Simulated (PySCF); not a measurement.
C4H3F3O2P (charge -1).
Cartesian coordinates in Å at the GFN2-xTB level; atoms count from 1:
```xyz
13
C4H3F3O2P angstrom
C      2.8093    0.2403   -0.4625
C      1.4694   -0.0666    0.0016
C      0.3469   -0.3024    0.3624
P     -1.2823   -0.7323    0.9942
O     -1.6136   -2.1459    0.7146
O     -1.5281   -0.1225    2.3186
C     -2.2056    0.3258   -0.2873
F     -1.9274    1.6456   -0.2442
F     -1.9990   -0.0282   -1.5730
F     -3.5357    0.2300   -0.0945
H      2.7680    0.6547   -1.4709
H      3.2780    0.9686    0.2010
H      3.4156   -0.6666   -0.4777
```

PySCF, density fitting, gas phase, GFN2-xTB geometry. The standard run uses grid level 2 after a coarse-grid start, the def2-universal JK fitting basis (with tight functions added where the orbital basis needs them), an energy threshold of 1e-9 Eh and DIIS. The changed runs have no coarse-grid stage.

Problem. Standard PBE0/pcSseg-1: E = -944.807062 Eh, HOMO -2.819 eV, LUMO 4.162 eV, 15 cycles (coarse-grid cycles included). What changes at PBE0/pcSseg-1 with: start guess huckel, damping 0.2 at the start, DIIS from the seventh cycle?

Solution. E = -944.807062 Eh (0.000 mEh), HOMO -2.819 eV (0.000), LUMO 4.162 eV (0.000), 23 SCF cycles. The result matches the standard run within 0.02 mEh and 0.003 eV; such settings steer the iterations and don't enter the energy expression.

The cycles:
```
cycle   1  E = -922.6267471240  dE =  1.854e+01  |g| = 8.448e+00  |ddm| = 1.632e+01
cycle   2  E = -866.6698412836  dE =  5.596e+01  |g| = 1.129e+01  |ddm| = 7.152e+01
cycle   3  E = -583.8367531002  dE =  2.828e+02  |g| = 2.519e+01  |ddm| = 1.094e+02
cycle   4  E = -720.5997941891  dE = -1.368e+02  |g| = 2.127e+01  |ddm| = 1.394e+02
cycle   5  E = -490.4694917484  dE =  2.301e+02  |g| = 3.066e+01  |ddm| = 1.792e+02
cycle   6  E = -636.4913206562  dE = -1.460e+02  |g| = 2.429e+01  |ddm| = 1.803e+02
cycle   7  E = -288.3150076953  dE =  3.482e+02  |g| = 2.955e+01  |ddm| = 6.696e+01
cycle   8  E = -841.2221884476  dE = -5.529e+02  |g| = 1.244e+01  |ddm| = 1.050e+02
cycle   9  E = -827.1512418910  dE =  1.407e+01  |g| = 1.386e+01  |ddm| = 1.134e+02
cycle  10  E = -913.9781123760  dE = -8.683e+01  |g| = 9.020e+00  |ddm| = 7.600e+01
cycle  11  E = -875.3303700071  dE =  3.865e+01  |g| = 1.194e+01  |ddm| = 1.088e+02
cycle  12  E = -942.6140647089  dE = -6.728e+01  |g| = 3.305e+00  |ddm| = 1.110e+02
cycle  13  E = -942.7445052029  dE = -1.304e-01  |g| = 3.329e+00  |ddm| = 4.397e+00
cycle  14  E = -944.7170663695  dE = -1.973e+00  |g| = 6.558e-01  |ddm| = 2.816e+00
cycle  15  E = -944.7981332442  dE = -8.107e-02  |g| = 2.125e-01  |ddm| = 7.026e-01
cycle  16  E = -944.8048141150  dE = -6.681e-03  |g| = 9.935e-02  |ddm| = 2.737e-01
cycle  17  E = -944.8069699628  dE = -2.156e-03  |g| = 2.119e-02  |ddm| = 1.208e-01
cycle  18  E = -944.8070583970  dE = -8.843e-05  |g| = 4.245e-03  |ddm| = 1.999e-02
cycle  19  E = -944.8070613101  dE = -2.913e-06  |g| = 2.287e-03  |ddm| = 6.486e-03
cycle  20  E = -944.8070622498  dE = -9.397e-07  |g| = 6.538e-04  |ddm| = 2.590e-03
cycle  21  E = -944.8070623285  dE = -7.868e-08  |g| = 1.605e-04  |ddm| = 7.629e-04
cycle  22  E = -944.8070623327  dE = -4.279e-09  |g| = 7.598e-05  |ddm| = 2.079e-04
cycle  23  E = -944.8070623336  dE = -9.129e-10  |g| = 2.839e-05  |ddm| = 9.023e-05
```

Timing: of two timed runs behind this (inputs of 13 atoms), the shorter took 39 s of wall time and the longer 85 s, on one thread of Intel Xeon at 2.6 GHz (where recorded). Among them: PBE0/pcSseg-1 NMR shielding, 85 s. Some hosts were shared with other jobs.
